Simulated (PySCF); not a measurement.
## Frontier orbitals and the lowest excitations

Species: cis-Zr(SMe2)2F4, C4H12F4S2Zr (singlet state).
Cartesian coordinates in Å at the PBE0-D3(BJ)/def2-SVP level; atoms count from 1:
```xyz
23
C4H12F4S2Zr angstrom
Zr    -0.7237    0.0234   -0.7223
S     -0.7845   -0.0348    2.1051
C     -1.9229   -1.4155    2.3408
C     -1.8673    1.3756    2.4111
H     -2.8069   -1.2811    1.7016
H     -2.2101   -1.4976    3.3979
H     -1.3842   -2.3184    2.0258
H     -2.7552    1.3106    1.7664
H     -2.1535    1.4154    3.4710
H     -1.2925    2.2715    2.1428
F     -0.4930    0.0500   -2.6365
S      2.1040   -0.0287   -0.7654
C      2.4160    1.3977   -1.8257
C      2.3537   -1.3934   -1.9196
H      1.7793    1.3441   -2.7199
H      3.4784    1.4432   -2.1016
H      2.1421    2.2845   -1.2398
H      1.7221   -1.2492   -2.8076
H      3.4136   -1.4696   -2.1983
H      2.0357   -2.3040   -1.3958
F     -2.6393    0.0497   -0.5038
F     -0.2480    1.8454   -0.2401
F     -0.3067   -1.8293   -0.3079
```

Computed with PySCF, TDDFT CAM-B3LYP/def2-SVPD, vertical, gas phase, core orbitals frozen in the response, def2 core potentials past Kr. Spin–orbit coupling is left out.

Frontier orbitals with the atoms that hold most of them (Löwdin shares over 4%, at most four atoms; ? is withheld):

| orbital | ε (eV) | atoms |
| --- | --- | --- |
| LUMO+2 | 0.91 | Zr1 23%, S2 21%, S12 21% |
| LUMO+1 | 0.78 | Zr1 30%, S12 14%, S2 14% |
| LUMO | 0.30 | ? |
| HOMO | -8.94 | S12 36%, S2 26%, Zr1 6%, C13 5% |
| HOMO-1 | -8.96 | S2 37%, S12 26%, C4 5%, C3 5% |
| HOMO-2 | -10.83 | S12 27%, S2 27%, C14 7%, C13 7% |
| HOMO-3 | -11.11 | S2 25%, S12 24%, C3 6%, C4 6% |

Question: Give the leading atoms of the LUMO.

Answer: Zr1 (bonded to 4 F and 2 S) 65%; F11 (bonded to Zr) 8%; F21 (bonded to Zr) 8%; S12 (bonded to 2 C and Zr) 4%. By element: zirconium 65%, fluorine 16% or more, sulfur 4% or more.

Question: How does S1 compare with the orbital gap of 9.24 eV?

Answer: S1 is at 6.00 eV (f = 0.012), 3.24 eV below the gap, made of HOMO→LUMO (96%). 

For S1 the Löwdin share of zirconium is 6% in HOMO and 65% in LUMO (ligand-to-metal charge transfer by this measure).

Next come S2 at 6.07 eV (f 0.0023), HOMO-1→LUMO (97%); S3 at 6.39 eV (f 0.0000), HOMO→LUMO+2 (46%), HOMO-1→LUMO+3 (20%), HOMO-1→LUMO+7 (16%); S4 at 6.42 eV (f 0.0008), HOMO-1→LUMO+2 (46%), HOMO→LUMO+3 (20%), HOMO→LUMO+7 (17%); S5 at 6.76 eV (f 0.011), HOMO→LUMO+3 (77%), HOMO-1→LUMO+2 (9%), HOMO→LUMO+7 (8%).

The run took 2.0 min wall, 4.3 min CPU (with the writing of density and orbital grids) on Intel Xeon 6975P-C, 2 threads, no GPU, shared host with 192 logical CPUs at a one-minute load of 78, and the process peaked at 3.1 GiB of memory.
